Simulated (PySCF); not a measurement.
The group X on cyclopropyl-X is varied. Gas-phase values, no solvent. One relaxed conformer stands for each flexible species; it need not be the lowest. Strings in code marks are SMILES.

The S1 excitation (TDA) from two functionals at the same geometries (B3LYP-D3(BJ)/def2-TZVP), both in PySCF: PBE-D3(BJ)/def2-TZVP and M06-2X/def2-TZVP. Excitations are Tamm–Dancoff values on a coarser integration grid. The basis has no diffuse functions, so Rydberg states are missing or too high.

```
species                                             PBE-D3(BJ)/def2-TZVP (eV)  M06-2X/def2-TZVP (eV)
--------------------------------------------------  -------------------------  ---------------------
X = amino (`NC1CC1`)                                                     6.03                   6.90
X = silyl (`[SiH3]C1CC1`)                                                7.24                   8.15
X = methylthio (`CSC1CC1` (C–S–C–C torsion 76°))                         5.19                   5.46
X = methylamino (`C1CC1NC` (C–N–C–C torsion 157°))                       5.74                   6.68
X = thioformyl                                                           2.46                   2.46
X = AlH2 (`[AlH2][CH]1CC1`)                                              4.49                   5.04
```

Over these rows, drawn at random from the members with no instability flagged (it was tested for open shells, ions and some series alone), PBE minus M06-2X: mean -0.59 eV, from -0.93 eV to 0.00 eV.
